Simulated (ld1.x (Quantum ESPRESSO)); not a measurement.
**Varying the TM potential for U**

Base potential:

```
Element                 : uranium (U)
Generator               : ld1.x (Quantum ESPRESSO) 7.5
Type                    : norm-conserving Troullier–Martins (Kleinman–Bylander form)
Functional              : PBE
Relativity              : scalar-relativistic
Frozen core             : [Xe] 4f14
Valence charge          : 24
Reference configuration : 5d10 5f4 6s2 6p6 6d0 7s2 7p0
Partial waves           : 6s (bound): rc 1.70 bohr; 5d (bound): rc 1.25 bohr; 5f (bound): rc 1.20 bohr; 6p (bound): rc 2.20 bohr
Local potential         : the p channel
Core correction         : none
```

Occupied shells without a wave of their own: 7s. They enter only through the test configuration that unscreens the potential.

All-electron outer shells of the reference configuration (PBE, scalar-relativistic, ld1.x):

```tsv
shell	level (eV)	outermost node (bohr)	outermost maximum (bohr)
5s	-306.40	0.37	0.63
5p	-203.41	0.41	0.71
5d	-95.35	0.43	0.80
6s	-45.35	0.78	1.35
6p	-21.32	0.89	1.63
7s	-3.82	1.77	3.59
6d	-1.60	1.08	2.53
7p	-1.03	2.27	5.22
5f	-0.81	0.44	1.08
```

Cutoffs, loose and tight: the cutoffs (Ry, on a coarse ladder) from which the occupation-weighted sum of valence levels, in a spherical-Bessel basis at the reference potential, stays within 10 and 1 mRy of its value at 400 Ry. They do not see the model core or the augmentation charge, which bear on the density cutoff. Test errors are all-electron minus pseudo excitation energies from the reference, over the configurations 5d10 5f3 6s2 6p6 6d1 7s2 7p0; 5d10 5f3 6s2 6p6 6d1 7s1 7p0; 5d10 5f3 6s2 6p6 6d1 7s0 7p0; 5d9 5f3 6s2 6p6 6d1 7s2 7p0; 5d10 5f2 6s2 6p6 6d0 7s0 7p0; 5d10 5f3 6s2 6p6 6d1 7s0 7p1; 5d10 5f3 6s2 6p6 6d1 7s1 7p1. A dash means not determined; rows that change the core or the reference have their own tests. The largest error is taken over the tests solved by every variant that gives reliable tests at all: 5d10 5f2 6s2 6p6 6d0 7s0 7p0; 5d10 5f3 6s2 6p6 6d1 7s0 7p0; 5d10 5f3 6s2 6p6 6d1 7s1 7p0; 5d10 5f3 6s2 6p6 6d1 7s2 7p0; 5d9 5f3 6s2 6p6 6d1 7s2 7p0.

Cutoffs are not given where the Bessel-basis levels miss the radial ones by over 6 mRy, ghosts where they miss by over 20 mRy; a channel whose overlap is not positive is not tested.

On the changes marked as counting shells twice: ld1.x takes every shell without a wave as core, so the model core holds the marked electrons as well and exchange and correlation see them twice. This cancels in the reference configuration, but the file is broken for other ones, and its errors say nothing about a proper core correction.

| change | outcome | cutoff, loose | cutoff, tight | bound ghosts | largest test error (meV) |
| --- | --- | --- | --- | --- | --- |
| base | generated, misses its reference levels by 0.23 eV | 140 Ry | 160 Ry | none | -2581 |
| all radii scaled by about 0.85 (s 1.44, p 1.86, d 1.06, f 1.02 bohr) | generated | 160 Ry | 230 Ry | none | -2259 |
| local potential the s channel | failed: run_pseudo: Errors in PS-KS equation | – | – | – | – |
| core correction a·sin(br)/r model core inside 0.66 bohr (7s counted twice) | generated, misses its reference levels by 0.23 eV | 140 Ry | 160 Ry | none | -2893 |
| wave 6p (bound): rc 2.20 bohr becomes 6p (bound): rc 2.92 bohr | failed: run_pseudo: Errors in PS-KS equation | – | – | – | – |
| fully relativistic | generated, misses its reference levels by 6.11 eV | – | – | not determined | -2677 |
| reference 5d10 5f3 6s2 6p6 6d1 7s1.5 7p0.5 | failed: the pseudo-atom did not reach self-consistency | – | – | – | – |
| wave 5d (bound): rc 1.25 bohr becomes 5d (bound): rc 1.00 bohr | generated, misses its reference levels by 0.23 eV | 160 Ry | 260 Ry | none | -2584 |
| type ultrasoft; waves now 6s (bound): rc 1.70 bohr; 7s (bound): rc 1.70 bohr; 6p (bound): rc 2.20 bohr; 7p (bound): rc 2.20 bohr; 5d (bound): rcut 1.15, rcutus 1.25 bohr; 6d (bound): rcut 1.15, rcutus 1.25 bohr; 5f (bound): rcut 1.05, rcutus 1.20 bohr; 5f channel at 1.65 Ry: rcut 1.05, rcutus 1.20 bohr; local potential all-electron potential smoothed inside 1.00 bohr (lloc = -1); augmentation PSQ, radius 1.05 bohr | failed: find_q: problem finding q | – | – | – | – |

Timing: 9 timed runs behind this (4 unconverged or failed) lasted 0.24 to 3.5 s of wall time each (median 2.2 s), on one thread (processor not recorded).
